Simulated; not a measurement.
Reactions of `BS[SiH2][SiH2]C`.

Computed with an electronic-structure code on PBE0-D4/def2-TZVP structures; ΔE is electronic, products minus reactants. CCSD(T)/CBS adds triple-zeta CCSD(T) − MP2 to the extrapolated MP2 energy (def2 sets, frozen cores). This one scheme is used for every species, atoms too. DFT in def2-TZVPP. No spin–orbit coupling; open shells (•) take unrestricted orbitals. Spin–orbit coupling would lower the free atoms: a little for B, C, S, Si. For As, Se outer-core shells are correlated without core-valence functions, so the limit isn't a true one: a few kJ/mol of doubt a bond, and 10 to 20 or more in all where bonds break to atoms. Scalar relativity is left out up to krypton. One conformer a species, not always the lowest.

```tsv
reaction	B2PLYP (kcal/mol)	HF/CBS(def2) (kcal/mol)	MP2/CBS(def2) (kcal/mol)
`BS[SiH2][SiH2]C` → `BS[SiH2]C` + `[SiH2]`	53.9	48.4	59.5
`BS[SiH2][SiH2]C` + SiH₄ → `BS[SiH2][SiH2][SiH3]` + CH₄	-3.1	-0.4	-3.3
`BS[SiH2][SiH2]C` + `[AlH3]` → `C[SiH2][SiH2][AlH2]` + `BS`	8.4	9.8	11.6
`BS[SiH2][SiH2]C` → B• + C• + 9 H• + S• + 2 Si•	1099.9	857.6	1115.7
`BS[SiH2][SiH2]C` + `BC` → `BS[SiH2]BC` + `C[SiH3]`	3.5	3.7	4.2
`BS[SiH2][SiH2]C` + H₂Se → `C[SiH2][SiH2][SeH]` + `BS`	-3.5	-4.0	-3.1
`BS[SiH2][SiH2]C` → `BC[SiH2]S[SiH3]`	4.0	2.5	0.4
`BS[SiH2][SiH2]C` + `[AsH3]` → `C[SiH2][SiH2][AsH2]` + `BS`	3.9	4.8	4.6
`BS[SiH2][SiH2]C` + `C[NH][AlH2]` → `C[SiH2][N](C)[AlH2]` + `BS[SiH3]`	-12.1	-15.0	-13.7
`BS[SiH2][SiH2]C` + HCl → `C[SiH2][SiH2]Cl` + `BS`	-11.1	-13.9	-9.2
```

Q: Give the CCSD(T)/CBS values in the same order. (Estimate.)

A: the program gave: 55.9, -4.3, 8.8, 1113.6, 3.9, -3.2, 2.6, 4.1, -12.1, -9.4 kcal/mol.

Largest T1 diagnostic: 0.015, for `BS[SiH2][SiH2][SiH3]`.

Wall-clock times of runs on species here (2 to 15 atoms): PBE0-D4/def2-TZVPP single point (22 runs), 0.2 to 8.5 s each; PBE0-D4/def2-TZVP relaxation (22 runs), 0.65 s to 2 min each. They ran on 2 to 4 threads of various AMD EPYC, Arm Neoverse and Intel Xeon processors (where recorded). Some hosts were shared, and the program was a development build.
